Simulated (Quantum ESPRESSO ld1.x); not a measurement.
The run below uses ld1.x (Quantum ESPRESSO 7.5).

```
 &input
    atom='Cf',
    iswitch=1,
    rel=1,
    dft='REVPBE',
    config='1s1',
    verbosity='high',
    prefix='ld1',
    max_out_wfc=37,
    file_charge='ld1.rho',
 /
```

Command: `OMP_NUM_THREADS=1 ld1.x < ld1.in > ld1.out`

Output (excerpt):

```
     Program LD1 v.7.5 starts

     --------------------------- All-electron run ----------------------------

     scalar relativistic calculation

     atomic number is 98.00
     dft =REVPBE   lsd =0 sic =0 latt =0  beta=0.20 tr2=1.0E-14
     Exchange-correlation= REVPBE
                           (   1   4   4   4   0   0   0)
     mesh =2149 r(mesh) =  99.38811 a.u. xmin = -8.00 dx = 0.00800
     1 Ry =  13.60569312 eV, c = 137.03599908

     n l     nl                  e(Ry)          e(Ha)          e(eV)
     1 0     1S 1( 1.00)  -11232.482499179   -5616.241249589-152825.7098932

     final scf error:  6.4E-15 reached in  13 iterations

     Etot =  -11295.196176 Ry,   -5647.598088 Ha, -153678.972934 eV

     Ekin =   16161.169912 Ry,    8080.584956 Ha,  219883.918330 eV
     Encl =  -27466.758288 Ry,  -13733.379144 Ha, -373704.284355 eV
     Eh   =      78.845203 Ry,      39.422602 Ha,    1072.743636 eV
     Exc  =     -68.453003 Ry,     -34.226501 Ha,    -931.350546 eV
```

Run on one thread of a shared host, so times are rough (Intel(R) Xeon(R) Processor @ 2.60GHz): 0.4 s of CPU time, 0.6 s wall, 13 iterations on 2149 mesh points.
